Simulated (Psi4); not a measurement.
Input for Psi4:
```
memory 2 GB

molecule {
-1 1
C    -0.30653300   -0.14551000    0.00000000
C     0.99669000    0.12698100    0.00000000
Cl   -1.25386550   -2.56200400    0.00000000
H    -1.07763100    0.61543700    0.00000000
H     1.32556300    1.15959900    0.00000000
}

set {
  basis 6-31g**
  reference uhf
  stability_analysis follow
  scf_type pk
}

energy('scf')
print_variables()
```

### Question
Estimate the number of basis functions that HF/6-31G** in Psi4 1.11 returns for this input.

### Answer
59

### Question
Predict the <S^2> from HF/6-31G**.

### Answer
1.201 (a broken-symmetry UHF singlet, with the C–Cl bond stretched to 1.5 times its length; a pure singlet has 0)

### Question
Estimate the nuclear repulsion energy that HF/6-31G** returns for this input.

### Answer
64.3953 Eh
